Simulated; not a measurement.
Results of a calculation; reference values are marked as such.
Pa52+, configuration [Kr] 4d3 (the NIST ground configuration). Level of theory: Dirac Kohn-Sham, BLYP, spin-unpolarised, spherical densities, finite nucleus; open shells fill j = l - 1/2 first; Fermi nuclear charge, rms radius 5.6995 fm (a radial shooting solver on a logarithmic mesh with Libxc functionals).

Normalised radial functions P(r) = r R(r) (large component), r in bohr:

```
   r/bohr * 3p3/2, o 3d3/2 (the largest magnitude, 2.78, reaches the edge; | marks zero, & curves that meet)
 0.001611                             &
 0.001816                             &
 0.002048                             &
 0.002309                             o*
 0.002603                             o*
 0.002935                             o*
 0.003309                             o*
 0.003701                             o*
 0.004173                             o*
 0.004705                             o *
 0.005305                             o *
 0.005981                             o  *
 0.006744                             o  *
 0.007604                             o   *
 0.008573                             o    *
 0.009666                             o    *
   0.0109                             |o    *
  0.01229                             |o     *
  0.01374                             |o       *
   0.0155                             |o        *
  0.01747                             | o        *
   0.0197                             | o          *
  0.02221                             |  o          *
  0.02504                             |   o          *
  0.02824                             |    o          *
  0.03184                             |     o         *
   0.0359                             |       o       *
  0.04047                             |         o    *
  0.04527                             |           o *
  0.05104                             |          *  o
  0.05755                             |      *         o
  0.06489                             | *                 o
  0.07316                          *  |                     o
  0.08249                    *        |                       o
    0.093              *              |                         o
   0.1049         *                   |                          o
   0.1182     *                       |                          o
   0.1333  *                          |                         o
   0.1503  *                          |                       o
   0.1681   *                         |                    o
   0.1895      *                      |                 o
   0.2137           *                 |             o
    0.241               *             |         o
   0.2717                   *         |      o
   0.3063                       *     |   o
   0.3454                          *  |  o
   0.3894                           * |o
   0.4391                            *|o
    0.495                             &
   0.5537                             &
   0.6243                             &
   0.7039                             &
   0.7936                             &
   0.8948                             &
    1.009                             &
```

3p3/2: eigenvalue -6720.5 eV, 1 radial node at r = 0.0683 bohr, <r> = 0.156 bohr, 90 % of the charge inside 0.233 bohr. 3d3/2: eigenvalue -6204.8 eV, 0 radial nodes, <r> = 0.135 bohr, 90 % of the charge inside 0.208 bohr.

Timing: the calculation behind this took 0.1 s of wall time on one thread (processor not recorded).
